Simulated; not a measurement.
The nuclear charge of neutral protactinium is varied continuously with 91 electrons held in [Rn] 5f2 6d1 7s2. All-electron calculation, Dirac Kohn-Sham, BLYP, spin-unpolarised, spherical densities, finite nucleus; open shells fill j = l - 1/2 first; Fermi nuclear charge, rms radius 5.6995 fm. Program: a radial shooting solver on a logarithmic mesh with Libxc functionals. By the Hellmann-Feynman theorem dE/dZ = E(electron-nucleus)/Z, the electronic potential at the nucleus (averaged over a nucleus of fixed radius).

| Z | E (hartree) | E(electron-nucleus)/Z (hartree) | HOMO | e(HOMO) (eV) | <r> HOMO (bohr) |
|---|---|---|---|---|---|
| 90.8 | -27133.7020 | -768.526 | 5f5/2 | -0.292 | 1.704 |
| 90.9 | -27210.6285 | -770.005 | 5f5/2 | -1.195 | 1.652 |
| 91 | -27287.7030 | -771.485 | 5f5/2 | -2.156 | 1.610 |
| 91.1 | -27364.9255 | -772.965 | 6d3/2 | -3.032 | 3.182 |
| 91.2 | -27442.2961 | -774.447 | 6d3/2 | -3.708 | 3.106 |
| 91.3 | -27519.8150 | -775.931 | 6d3/2 | -4.410 | 3.038 |
| 91.4 | -27597.4823 | -777.415 | 6d3/2 | -5.137 | 2.975 |
| 91.5 | -27675.2981 | -778.902 | 6d3/2 | -5.886 | 2.918 |
| 91.6 | -27753.2626 | -780.389 | 6d3/2 | -6.658 | 2.864 |
| 91.7 | -27831.3760 | -781.879 | 6d3/2 | -7.450 | 2.815 |
| 91.8 | -27909.6385 | -783.371 | 6d3/2 | -8.263 | 2.768 |
| 91.9 | -27988.0502 | -784.864 | 6d3/2 | -9.095 | 2.725 |
| 92 | -28066.6113 | -786.359 | 6d3/2 | -9.946 | 2.684 |

The central difference of E at Z = 91 is -771.485 hartree, to compare with the third column; the second derivative is -14.8 hartree.

Time and hardware: 13 timed runs behind this took 0.19 to 0.25 s of wall time each (median 0.19 s), on one thread (processor not recorded).
